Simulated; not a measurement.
Neutral einsteinium inside a hard spherical wall (all orbitals vanish at R), configuration held at [Rn] 5f11 7s2 and not refilled when levels cross. Method: scalar-relativistic Kohn-Sham, LDA (Slater exchange, VWN5 correlation), spin-polarised, spherical densities, point nucleus; open shells are filled with parallel spins first (spin-orbit coupling, left out, can overturn this in heavy ions); computed with a radial shooting solver on a logarithmic mesh with Libxc functionals. Eigenvalues in eV for spin up, with the zero of energy where the potential of the charges vanishes at infinity; a dash marks a level that is unbound or too diffuse for the functional's potential to be trusted. A positive occupied level is held by the wall or, in an anion where self-interaction has pushed it up, behind a barrier. The pressure on the wall is -dE/dV.

R (bohr)	E (hartree)	kinetic (hartree)	e(6s)	e(6p)	e(5f)	e(7s)	e(7p, empty)	e(6d, empty)	pressure (GPa)
free	-33814.7206	41296.703	-59.127	-25.229	-5.411	-4.279	-0.921	-0.907	0
15	-33814.7206	41296.703	-59.126	-25.228	-5.410	-4.278	-0.900	-0.903	< 0.0001
12	-33814.7204	41296.706	-59.109	-25.211	-5.393	-4.265	-0.805	-0.875	0.00310
10	-33814.7191	41296.719	-59.027	-25.130	-5.312	-4.195	-0.543	-0.771	0.0358
6	-33814.6358	41297.213	-57.306	-23.467	-3.609	-2.128	3.849	1.254	5.61
3.5	-33813.1413	41303.978	-48.138	-14.858	6.100	18.342	36.539	14.239	443
3	-33811.2473	41312.175	-41.182	-7.624	13.972	38.117	63.983	25.208	1520
2.5	-33806.0860	41333.061	-27.227	8.602	29.831	82.583	121.02	49.063	6340
2	-33789.6668	41393.992	6.660	51.755	64.684	194.19	254.91	109.59	34000
1.5	-33723.0658	41623.207	123.81	202.58	158.14	528.31	634.34	300.78	278000

Time and hardware: 10 timed runs behind this took 0.36 to 0.44 s of wall time each (median 0.41 s), on one thread (processor not recorded).
